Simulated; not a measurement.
All-electron atom: Yb4+ in [Xe] 4f12.

Method: Dirac Kohn-Sham, PBE, spin-unpolarised, spherical densities, finite nucleus; open shells are shared between the two j in proportion to 2j + 1; Fermi nuclear charge, rms radius 5.3108 fm; computed with a radial shooting solver on a logarithmic mesh with Libxc functionals.

Energy parts (eV):
total: -382889.21
kinetic: 425271.30
electron-nucleus: -947134.28
Hartree: 146937.75
exchange-correlation: -7963.98

Orbitals (lengths in bohr, moments of r in powers of bohr; r(max) is where P^2 peaks):
1s1/2: occ. 2; eigenvalue (eV) -61205.08; r(max) 0.01237
2s1/2: occ. 2; eigenvalue (eV) -10410.60; r(max) 0.07077
2p1/2: occ. 2; eigenvalue (eV) -9933.435; r(max) 0.05297
2p3/2: occ. 4; eigenvalue (eV) -8886.554; r(max) 0.05939
3s1/2: occ. 2; eigenvalue (eV) -2391.293; r(max) 0.1997
3p1/2: occ. 2; eigenvalue (eV) -2180.462; r(max) 0.1875
3p3/2: occ. 4; eigenvalue (eV) -1958.301; r(max) 0.2008
3d3/2: occ. 4; eigenvalue (eV) -1599.036; r(max) 0.1581
3d5/2: occ. 6; eigenvalue (eV) -1550.513; r(max) 0.1618
4s1/2: occ. 2; eigenvalue (eV) -515.8913; r(max) 0.4553
4p1/2: occ. 2; eigenvalue (eV) -430.4565; r(max) 0.4565
4p3/2: occ. 4; eigenvalue (eV) -379.8685; r(max) 0.4847
4d3/2: occ. 4; eigenvalue (eV) -239.1544; r(max) 0.4850
4d5/2: occ. 6; eigenvalue (eV) -229.8868; r(max) 0.4941
4f5/2: occ. 5.14286; eigenvalue (eV) -57.8955; r(max) 0.4741
4f7/2: occ. 6.85714; eigenvalue (eV) -56.4188; r(max) 0.4791
5s1/2: occ. 2; eigenvalue (eV) -103.3396; r(max) 1.052
5p1/2: occ. 2; eigenvalue (eV) -78.7333; r(max) 1.134
5p3/2: occ. 4; eigenvalue (eV) -71.4715; r(max) 1.213

The highest occupied level is 4f7/2 at -56.419 eV. The density falls to 0.001 e/bohr^3 at r = 2.93 bohr.

Time and hardware: the run behind this took 0.19 s (wall time) on one thread (processor not recorded).
